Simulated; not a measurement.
The structure below was handed to an optimiser as a first guess. O3Ti2, start arrangement: trapezoid, atoms in the order Ti-Ti-O-O-O.

```xyz
5

Ti    -2.0427    -0.7109     0.0000
Ti    -1.0214     1.0663     0.0000
O      0.0000    -0.7109     0.0000
O      1.0214     1.0663     0.0000
O      2.0427    -0.7109     0.0000
```
Charge 0, spin multiplicity 1.

The numbers are results of B3LYP (VWN5)-D3(BJ)/def2-TZVP, restricted as run, not measurements.

After 16 energy evaluations the energy has fallen by 172.1 kcal/mol and the atoms rearrange to a network that is planar, 5 bonds (1 O with 1 neighbour, 2 O with 2 neighbours, 1 Ti with 2 neighbours, 1 Ti with 3 neighbours). Against the start: Newly counted as bonds: O4–O5 (2.05 → 1.30 Å). The end point (Cs): first-order saddle, 310i cm⁻¹. The lowest imaginary mode moves mainly O4. The symmetry of the start probably held the run here.
Displaced along the imaginary mode, the structure relaxes by a further 14.5 kcal/mol and now the bonds are those of the previous point: three-dimensional, 5 bonds (1 O with 1 neighbour, 2 O with 2 neighbours, 1 Ti with 2 neighbours, 1 Ti with 3 neighbours) (now against before: Ti–Ti 2.37 against 2.66 Å; O–Ti 1.72/1.75/1.92 against 1.72/1.76/1.84 Å; sorted bond angles differing by up to 53°; O–Ti–Ti–O torsions 127° against 0°). The end point (C1): minimum.

Final geometry:
Distances (Å): Ti1–Ti2 2.367, Ti1–O3 1.755, Ti2–O3 1.917, Ti2–O4 1.722, O4–O5 1.316; angles (°): Ti2–Ti1–O3 52.9, Ti1–Ti2–O3 46.9, Ti1–Ti2–O4 103.2, O3–Ti2–O4 125.4, Ti1–O3–Ti2 80.1, Ti2–O4–O5 168.5.

Another start of this set ends 185.3 kcal/mol lower at this level (three-dimensional, 7 bonds (3 O with 2 neighbours, 2 Ti with 4 neighbours); D3h). The multiplicity was held at 1; other spin states were not compared, and one may lie lower. Bonds are judged by distance (1.2 times the sum of covalent radii, 1.32 for bridging hydrogen, 1.5 where pieces are held stiffly; atoms across a flat four-ring of two O, N, S or halogen bridges, and doubly bridged s-block atoms, are not joined).
